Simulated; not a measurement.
Born–Oppenheimer molecular dynamics of FGe$_{2}$H$_{7}$S (11 atoms, charge 0, multiplicity 1). It starts at the highest image of a converged band. Of that band: Neighbouring images differ by up to 1.7 eV, so the band resolves the path poorly. A vibrational analysis at the climbing image gives one clearly imaginary mode, 394i cm⁻¹: a first-order saddle point.

Theory: RHF/def2-SVP.

```json
{
 "ensemble": "NVE (velocity Verlet)",
 "time step": "0.5 fs",
 "steps asked": "200",
 "starting velocities drawn for": "300 K",
 "seed": "8113"
}
```

First frame:

```xyz
11
Properties=species:S:1:pos:R:3
Ge -0.030 -0.218 -0.111
F 0.153 -0.097 1.944
H 1.312 0.212 -0.683
H -0.889 1.042 0.103
Ge -1.363 -1.988 -1.160
H -2.088 -2.749 -0.048
H -2.398 -1.337 -2.090
H -0.441 -2.914 -1.948
S 1.470 -2.287 1.088
H 0.500 -3.164 1.373
H 0.739 -0.924 2.007
```

What does the run give?

The run went to its last step.

| Property | Result |
| --- | --- |
| steps done | 200 |
| time covered | 100 fs |
| mean temperature over the second half | 1125 K |
| spread of the potential energy over the second half | 24.7 meV per atom |
| mean potential energy of the second half above the start | -87.2 meV per atom |

The conserved energy stayed within 0.45 meV per atom of its start (net change -0.34 meV per atom), so the integration is sound. The kinetic energy rose, since the run started high on the potential surface and went downhill. It ends in pieces (FGe2H5 + H2S), so much of that is their flight and rotation, not heat. A run of 0.1 ps of so small a system gives no equilibrium averages. The orbitals stay closed-shell, which can raise the energy where a bond breaks towards radicals; this wasn't checked here.

What happens to the structure?

Between its relaxed ends the band would form Ge1–S9, F2–H11 and break Ge1–F2, S9–H11. These pairs go: Ge1–S9 2.82 → 3.82 Å, F2–H11 1.02 → 4.65 Å, Ge1–F2 2.07 → 1.88 Å, S9–H11 1.80 → 1.26 Å. In the last frame they stand as before the step (other bonds may differ from the relaxed reactants and products). It ends as FGe2H5 + H2S. Pairs count as bonded within 1.25 times the sum of covalent radii (0.12 Å more for H–H). Another seed would give other details.

How do temperature and energy run in time?


```
time (fs)  T (K)  potential energy less start (eV)  conserved less start (meV/atom)
        0    300                             0.000                             0.00
        8    134                             0.194                             0.08
       16    165                             0.158                             0.05
       24    158                             0.166                             0.04
       32    106                             0.227                             0.11
       40    222                             0.091                             0.05
       48    535                            -0.276                            -0.24
       56    774                            -0.549                             0.19
       64   1324                            -1.195                            -0.38
       72   1182                            -1.030                            -0.34
       80   1243                            -1.096                             0.14
       88   1271                            -1.134                            -0.34
       96   1328                            -1.200                            -0.36
```

The run took 3.5 min on 4 threads of Intel(R) Xeon(R) 6975P-C (Granite Rapids) (shared host), peak memory 0.4 GiB.
